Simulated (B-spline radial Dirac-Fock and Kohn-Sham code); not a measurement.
X-ray scattering factor of Sr⁹⁺

System: strontium as Sr⁹⁺ in the configuration 1s2 2s2 2p6 3s2 3p6 3d10 4s1.

Input file task.json (cfg lists n, l and occupation; rrms is the nuclear radius in fm):

```json
{"items": [{
  "Z": 38,
  "q": 9,
  "cfg": [[1, 0, 2], [2, 0, 2], [2, 1, 6], [3, 0, 2], [3, 1, 6], [3, 2, 10], [4, 0, 1]],
  "A": 88,
  "rrms": 4.224,
  "do": ["scatter"],
  "s": [0.0, 0.06, 0.07, 0.08, 0.1, 0.12, 0.14, 0.17, 0.21, 0.25, 0.3, 0.36, 0.43, 0.51, 0.62, 0.74, 0.89, 1.06, 1.28, 1.53, 1.84, 2.21, 2.65],
  "pz": [0, 0.1, 0.15, 0.21, 0.31, 0.46, 0.67, 0.98, 1.4, 2.1, 3.1, 4.5, 6.6, 9.6, 14.0, 21.0, 30.0, 44.0, 64.0, 94.0, 140.0],
  "hv_scatter": [1000, 5000, 20000, 30000, 50000, 100000, 500000, 1000000]
}]}
```

Run with: `python xray_run.py task.json out`

These are calculated numbers from a B-spline atomic structure program; the model is relativistic Hartree-Fock (Dirac-Fock) wave functions, averaged over the configuration. f₀ is the Fourier transform of the spherical electron density, S the Waller-Hartree incoherent function, and s = sin θ/λ.

```csv
s (Å⁻¹),f₀,S
0,29.000,0.000
0.06,28.818,0.204
0.07,28.753,0.275
0.08,28.678,0.357
0.1,28.500,0.547
0.12,28.286,0.771
0.14,28.038,1.024
0.17,27.606,1.447
0.21,26.931,2.071
0.25,26.160,2.737
0.3,25.092,3.602
0.36,23.707,4.661
0.43,22.018,5.913
0.51,20.075,7.350
0.62,17.507,9.279
0.74,14.964,11.229
0.89,12.286,13.381
1.06,9.971,15.461
1.28,7.973,17.668
1.53,6.646,19.615
1.84,5.693,21.411
2.21,4.881,22.986
2.65,4.009,24.363
```

f₀ starts at the number of electrons, 29, and has fallen to half at s ≈ 0.77 Å⁻¹. The sum of ⟨r²⟩ over the electrons is 6.913 bohr².
